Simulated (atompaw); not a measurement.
Ac PAW (atompaw): all-electron and pseudo phase curves

actinium, PAW, made with atompaw 4.2.0.5 (PBE, scalar-relativistic). Core [Xe] 4f14 5d10, reference 5f0 6s2 6p6 6d1 7s1 7p0 (charge +1). Waves: 6s (bound); 7s (bound); 6p (bound); 7p (bound, empty); 6d (bound); 6d channel at -0.1 Ry; 5f (bound, empty); 5f channel at 0.55 Ry. Local part: troulliermartins scheme with l = 4 at -0.5 Ry, radius 2.80 bohr. Core correction: smooth core density matched at 2.15 bohr. Augmentation charge: gaussian compensation charge, radius 2.20 bohr; PAW radius 3.00 bohr; waves and projectors: bloechl.

The phase is arctan(r·u′/u) with u = r·R(r), unwrapped; energies in Ry, scanned from -5 to 5 Ry. A pole is an energy at which the radial function vanishes at the test radius. The pseudo phase is shifted by a multiple of π to meet the all-electron one at the reference energy, and phase errors are pseudo minus all-electron; the curves can meet again beyond the range given. Levels narrower than the energy grid can be missing from the lists of poles.

A narrow feature of the pseudo curve, probably an extra level, lies near 0.04 Ry in the d channel; the grid steps over it, so the window and error are not given (n/a).

```json
{"channel": "s", "radius (bohr)": "3.01", "reference energy (Ry)": "-0.64", "poles, all-electron": "-3.30, 2.61", "poles, pseudo": "-3.30, 1.63, 3.83", "unbroken range about the reference energy with phases within 0.05 rad": "below 1.2", "phase error 1 Ry above the reference energy (rad)": "-0.031"}
{"channel": "p", "radius (bohr)": "3.01", "reference energy (Ry)": "-0.38", "poles, all-electron": "-1.54, 4.40", "poles, pseudo": "-1.54, 3.50", "unbroken range about the reference energy with phases within 0.05 rad": "below 1.0", "phase error 1 Ry above the reference energy (rad)": "-0.006"}
{"channel": "d", "radius (bohr)": "3.01", "reference energy (Ry)": "-0.55", "poles, all-electron": "0.71", "poles, pseudo": "0.74", "unbroken range about the reference energy with phases within 0.05 rad": "n/a", "phase error 1 Ry above the reference energy (rad)": "n/a"}
{"channel": "f", "radius (bohr)": "3.01", "reference energy (Ry)": "-0.41", "poles, all-electron": "-0.17, 3.89", "poles, pseudo": "-0.17, 4.15", "unbroken range about the reference energy with phases within 0.05 rad": "the whole range", "phase error 1 Ry above the reference energy (rad)": "+0.000"}
```

Phases in the d channel:

```
E (Ry)  all-electron  pseudo
 -5.00         1.407   1.405
 -4.76         1.402   1.400
 -4.52         1.397   1.394
 -4.28         1.390   1.388
 -4.04         1.383   1.381
 -3.80         1.376   1.373
 -3.56         1.367   1.364
 -3.32         1.357   1.354
 -3.08         1.345   1.342
 -2.84         1.330   1.328
 -2.60         1.313   1.311
 -2.36         1.292   1.289
 -2.12         1.264   1.262
 -1.88         1.228   1.225
 -1.64         1.176   1.173
 -1.40         1.095   1.093
 -1.16         0.954   0.952
 -0.92         0.662   0.661
 -0.68        -0.006  -0.006
 -0.44        -0.803  -0.803
 -0.20        -1.191  -1.191
  0.04        -1.368  -1.369
  0.28        -1.467  -1.464
  0.52        -1.532  -1.528
  0.76        -1.579  -1.574
  1.00        -1.618  -1.610
  1.24        -1.653  -1.641
  1.48        -1.686  -1.668
  1.72        -1.720  -1.694
  1.96        -1.758  -1.721
  2.20        -1.804  -1.748
  2.44        -1.864  -1.778
  2.68        -1.948  -1.813
  2.92        -2.081  -1.853
  3.16        -2.324  -1.904
  3.40        -2.807  -1.969
  3.64        -3.515  -2.057
  3.88        -4.005  -2.184
  4.12        -4.250  -2.376
  4.36        -4.383  -2.674
  4.60        -4.465  -3.093
  4.84        -4.521  -3.532
```

The atompaw run behind this needed 12 s of wall time on one thread (processor not recorded).
